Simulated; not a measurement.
Input file:

```yaml
crystal:
  periodic: [false, false, false]
  atoms:
    - { symbol: Ge, position_ang: [-0.6293, 0.1312, 0.7239] }
    - { symbol: O, position_ang: [1.0991, -0.0033, -0.5868] }
    - { symbol: S, position_ang: [-1.2474, -1.5335, -0.4165] }
    - { symbol: H, position_ang: [0.3026, -0.8862, -1.0466] }
    - { symbol: H, position_ang: [-1.0619, 1.5806, 0.4595] }
    - { symbol: H, position_ang: [0.0684, 0.0931, 2.0821] }
    - { symbol: H, position_ang: [1.4685, 0.618, -1.2156] }
basis:
  gaussian: { orbitals: def2-mTZVP }
hamiltonian:
  xc: pbe
relax:
  f_tol: 0.15
  max_steps: 25
  restrain:
    - { distance: [3, 1], at: 0.97, k: 30.0 }
    - { distance: [0, 1], at: 3.16, k: 30.0 }
    - { distance: [3, 2], at: 2.66, k: 30.0 }
```

Run as:

```bash
$ dft run input.yaml --threads 2 --pin off --max-ram 3072MiB --backend cpu --events-out ev --progress --plain --runs-dir out
```

Hardware: 2 threads of AMD EPYC 9R14 (Zen 4), with other jobs on the host.

**Question.** Roughly how long does this run take, and how much memory?

**Answer.** 7.8 s, with a peak of 0.18 GiB, for 8 ionic steps.
